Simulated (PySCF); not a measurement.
CH2Cl, charge +1, singlet, at a GFN2-xTB geometry (a state made from the parent by changing its charge). Base run: HF/6-311G** in PySCF.

The PySCF input:
```python
from pyscf import gto, scf

mol = gto.Mole()
mol.atom = '''
    C    -1.02179729    0.00441857   -0.05802083
    Cl    0.54796997   -0.00236959    0.03111544
    H    -1.58802518    0.94412265   -0.09525762
    H    -1.59668052   -0.93035099   -0.08557986
'''
mol.basis = '6-311g**'
mol.charge = 1
mol.verbose = 4
mol.build()

mf = scf.RHF(mol)
mf.kernel()
```

The base run was repeated with changes; each row names its change, and settings that it needs were set with it.

```json
[
 {"change": "base", "basis functions": "56", "E (Eh)": "-498.18427", "HOMO (eV)": "-20.17", "HOMO-LUMO gap (eV)": "13.39"},
 {"change": "basis = x2c-TZVPall; relativity = spin-free X2C", "basis functions": "80", "E (Eh)": "-499.62642", "HOMO (eV)": "-20.14", "HOMO-LUMO gap (eV)": "13.41"},
 {"change": "basis = cc-pVTZ-DK; relativity = spin-free X2C; nucleus = Gaussian (with mol.nucmod = 'G')", "basis functions": "92", "E (Eh)": "-499.62988", "HOMO (eV)": "-20.14", "HOMO-LUMO gap (eV)": "13.42"},
 {"change": "basis = ANO-RCC-VDZP; relativity = spin-free X2C; nucleus = Gaussian (with mol.nucmod = 'G')", "basis functions": "42", "E (Eh)": "-499.62578", "HOMO (eV)": "-20.16", "HOMO-LUMO gap (eV)": "13.42"},
 {"change": "basis = ANO-RCC-VDZP; relativity = none", "basis functions": "42", "E (Eh)": "-497.80479", "HOMO (eV)": "-20.17", "HOMO-LUMO gap (eV)": "13.42"},
 {"change": "basis = x2c-TZVPall; relativity = spin-free X2C; nucleus = Gaussian (with mol.nucmod = 'G')", "basis functions": "80", "E (Eh)": "-499.62596", "HOMO (eV)": "-20.14", "HOMO-LUMO gap (eV)": "13.41"},
 {"change": "basis = x2c-TZVPall; relativity = none", "basis functions": "80", "E (Eh)": "-497.94845", "HOMO (eV)": "-20.15", "HOMO-LUMO gap (eV)": "13.40"},
 {"change": "basis = cc-pVTZ-DK; relativity = none", "basis functions": "92", "E (Eh)": "-497.80796", "HOMO (eV)": "-20.15", "HOMO-LUMO gap (eV)": "13.42"},
 {"change": "basis = cc-pVTZ-DK; relativity = spin-free X2C", "basis functions": "92", "E (Eh)": "-499.63037", "HOMO (eV)": "-20.14", "HOMO-LUMO gap (eV)": "13.42"},
 {"change": "basis = ANO-RCC-VDZP; relativity = spin-free X2C", "basis functions": "42", "E (Eh)": "-499.62628", "HOMO (eV)": "-20.16", "HOMO-LUMO gap (eV)": "13.42"}
]
```

Absolute energies of different levels of theory aren't comparable as measures of quality.

Basis sets contracted for a relativistic Hamiltonian are a mismatch without it, so the rows without relativity aren't non-relativistic limits. No row has spin-orbit coupling; sets with core potentials leave out the core electrons.
